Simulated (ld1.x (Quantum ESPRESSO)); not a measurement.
ruthenium ultrasoft: all-electron and pseudo phase curves

- Element: ruthenium
- Generator: ld1.x (Quantum ESPRESSO) 7.5
- Type: ultrasoft
- Functional: LDA (PZ)
- Relativity: non-relativistic
- Frozen core: [Ar] 3d10
- Valence charge: 16
- Reference configuration: 4s2 4p6 4d6 5s0 5p0 (charge +2)
- Partial waves: 4s (bound): rcut 1.55, rcutus 1.90 bohr; 5s (bound, empty): rcut 1.55, rcutus 1.90 bohr; 4p (bound): rcut 1.45, rcutus 1.60 bohr; 5p (bound, empty): rcut 1.45, rcutus 1.60 bohr; 4d (bound): rcut 1.40, rcutus 1.50 bohr; 4d channel at 2.6 Ry: rcut 1.40, rcutus 1.50 bohr
- Local potential: all-electron potential smoothed inside 1.75 bohr (lloc = -1)
- Core correction: a·sin(br)/r model core, default radius (core density twice the valence density)
- Augmentation charge: built from norm-conserving waves at rcut, not smoothed further

The phase is arctan(r·u′/u) with u = r·R(r), unwrapped; energies in Ry, scanned from -9 to 5 Ry. A pole is an energy at which the radial function vanishes at the test radius. The pseudo phase is shifted by a multiple of π to meet the all-electron one at the reference energy, and phase errors are pseudo minus all-electron; the curves can meet again beyond the range given. Levels narrower than the energy grid can be missing from the lists of poles.

Q: For each channel, where are the poles, and over which energies does the pseudopotential scatter like the atom?

A:

```csv
channel,radius (bohr),reference energy (Ry),"poles, all-electron","poles, pseudo",unbroken range about the reference energy with phases within 0.05 rad,phase error 1 Ry above the reference energy (rad)
s,2.06,-1.37,-6.52,-6.51,not even at the reference energy,+0.935
p,2.06,-0.98,-4.44,"-4.43, -2.69",not even at the reference energy,+0.387
d,2.06,-1.82,-0.83,"-1.14, 0.07",below -1.3,-0.776
```

A Bessel basis up to 400 Ry misses an occupied level by 3.80 Ry, so cutoffs and ghosts were not judged.

Phases in the s channel:

```csv
E (Ry),all-electron,pseudo
-9.00,1.350,1.356
-8.76,1.342,1.348
-8.52,1.331,1.338
-8.28,1.318,1.326
-8.04,1.301,1.310
-7.80,1.276,1.286
-7.56,1.235,1.248
-7.32,1.151,1.168
-7.08,0.861,0.894
-6.84,-0.941,-0.932
-6.60,-1.517,-1.515
-6.36,-1.637,-1.631
-6.12,-1.689,-1.681
-5.88,-1.721,-1.710
-5.64,-1.743,-1.730
-5.40,-1.762,-1.746
-5.16,-1.778,-1.760
-4.92,-1.792,-1.772
-4.68,-1.807,-1.783
-4.44,-1.821,-1.794
-4.20,-1.836,-1.804
-3.96,-1.852,-1.815
-3.72,-1.869,-1.826
-3.48,-1.888,-1.837
-3.24,-1.909,-1.850
-3.00,-1.933,-1.863
-2.76,-1.960,-1.877
-2.52,-1.992,-1.892
-2.28,-2.031,-1.908
-2.04,-2.077,-1.926
-1.80,-2.134,-1.947
-1.56,-2.207,-1.969
-1.32,-2.301,-1.995
-1.08,-2.426,-2.025
-0.84,-2.594,-2.058
-0.60,-2.816,-2.098
-0.36,-3.091,-2.145
-0.12,-3.390,-2.201
0.12,-3.665,-2.269
0.36,-3.887,-2.352
0.60,-4.055,-2.455
0.84,-4.181,-2.582
1.08,-4.275,-2.739
1.32,-4.348,-2.926
1.56,-4.405,-3.138
1.80,-4.452,-3.358
2.04,-4.490,-3.568
2.28,-4.522,-3.753
2.52,-4.549,-3.907
2.76,-4.572,-4.032
3.00,-4.593,-4.135
3.24,-4.611,-4.218
3.48,-4.628,-4.288
3.72,-4.642,-4.347
3.96,-4.656,-4.398
4.20,-4.668,-4.444
4.44,-4.680,-4.487
4.68,-4.691,-4.529
4.92,-4.701,-4.573
```

Cost: the run behind this took 2.3 s of wall time on one thread (processor not recorded).
